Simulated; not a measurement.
Fm88+, configuration [Ne] 3s2.

Method: Dirac Kohn-Sham, BLYP, spin-unpolarised, spherical densities, finite nucleus; Fermi nuclear charge, rms radius 5.89 fm (estimated from 0.836 A^(1/3) + 0.57 fm); computed with a radial shooting solver on a logarithmic mesh with Libxc functionals.

Energy parts (hartree):
part                       energy
total                 -23274.6261
kinetic                32299.5342
electron-nucleus      -56791.9938
Hartree                 1447.3464
exchange-correlation    -229.5130

Orbitals (lengths in bohr, moments of r in powers of bohr; r(max) is where P^2 peaks):
orbital  occ.  eigenvalue (hartree)    r(max)
1s1/2       2             -5572.182  0.006919
2s1/2       2             -1337.710   0.04228
2p1/2       2             -1311.391   0.02928
2p3/2       4             -1090.521   0.03913
3s1/2       2             -544.2642    0.1154
3p1/2       0             -534.9240    0.1054
3p3/2       0             -473.4143    0.1225
3d3/2       0             -462.7496   0.09174
3d5/2       0             -449.8233   0.09614
4s1/2       0             -291.1950    0.2310

The highest occupied level is 3s1/2 at -14810.2 eV. Summed over all electrons, <r^2> = 0.05582 bohr^2, which gives a Langevin (diamagnetic) susceptibility term of -0.0442 x 10^-6 cm^3/mol. The density falls to 0.001 e/bohr^3 at r = 0.37 bohr. The electron density at the nucleus is 1.206e+07 e/bohr^3. For comparison, the ionisation energy in NIST's Atomic Spectra Database is 14800 eV (theoretical). In exact Kohn-Sham theory the highest level is minus the ionisation energy, but local and semilocal functionals leave it too shallow, through self-interaction and a potential that decays too fast; potentials with the right tail come closer.

Time and hardware: the run behind this took 0.07 s (wall time) on one thread (processor not recorded).
